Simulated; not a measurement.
Ti V, 18 electrons, occupied as [Ne] 3s1 3p6 3d1 (not the ground configuration). Calculated with a radial shooting solver on a logarithmic mesh with Libxc functionals: non-relativistic Kohn-Sham, PBE, spin-polarised, spherical densities, point nucleus; open shells are filled with parallel spins first.

Normalised radial functions P(r) = r R(r), r in bohr:

r          2p up
0.007543  0.0172
0.01073   0.0335
0.01537   0.0655
0.02186   0.1235
0.03133   0.2294
0.04455   0.4034
0.06386   0.6787
0.09153   1.0540
0.1301    1.4594
0.1865    1.7607
0.2652    1.7463
0.3802    1.3311
0.5406    0.7231
0.7748    0.2422
1.111     0.0420
1.579     0.0031
2.263     0.0001
3.218     0.0000

2p up: eigenvalue -501.78 eV, 0 radial nodes, <r> = 0.291 bohr, 90 % of the charge inside 0.478 bohr.

Run time: the run behind this took 0.1 s of wall time on one thread (processor not recorded).
